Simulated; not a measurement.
Values are calculated unless marked as measured or tabulated.
Species: neutral rhodium. Configuration: [Kr] 4d8 5s1.

Code: a radial shooting solver on a logarithmic mesh with Libxc functionals. Model: Dirac Kohn-Sham, exchange-only PBE, spin-unpolarised, spherical densities, point nucleus; open shells fill j = l - 1/2 first.

Energy parts (hartree):
part                    energy
total              -4782.72182
kinetic             4988.47009
electron-nucleus  -11582.81567
Hartree             1948.05406
exchange            -136.43030

Orbitals (lengths in bohr, moments of r in powers of bohr; <r^-3> diverges for s and p1/2):
orbital	occ.	eigenvalue (hartree)	<r^-3>	small-component weight
1s1/2	2	-846.2177	-	2.71e-02
2s1/2	2	-122.6218	-	5.62e-03
2p1/2	2	-113.5319	-	5.63e-03
2p3/2	4	-108.2163	3021	5.42e-03
3s1/2	2	-21.87617	-	1.55e-03
3p1/2	2	-18.31967	-	1.50e-03
3p3/2	4	-17.40537	527.6	1.44e-03
3d3/2	4	-11.10889	79.63	1.33e-03
3d5/2	6	-10.92856	75.35	1.31e-03
4s1/2	2	-2.99550	-	3.78e-04
4p1/2	2	-1.91606	-	3.24e-04
4p3/2	4	-1.77241	82.84	3.08e-04
4d3/2	4	-0.19441	6.531	1.64e-04
4d5/2	4	-0.18014	6.062	1.59e-04
5s1/2	1	-0.13808	-	3.15e-05

The highest occupied level is 5s1/2 at -3.757 eV. Summed over all electrons, <r^2> = 53.30 bohr^2, which gives a Langevin (diamagnetic) susceptibility term of -42.2 x 10^-6 cm^3/mol. For comparison, the ionisation energy in NIST's Atomic Spectra Database is 7.459 eV (measured). In exact Kohn-Sham theory the highest level is minus the ionisation energy, but local and semilocal functionals leave it too shallow, through self-interaction and a potential that decays too fast; potentials with the right tail come closer. The density falls to 0.001 e/bohr^3 at r = 4.47 bohr.

Beside tabulated values, note that spin-unpolarised runs miss the spin-polarisation part of the exchange energy of open shells.

Cost: the calculation behind this took 0.19 s (wall time) on one thread (processor not recorded).
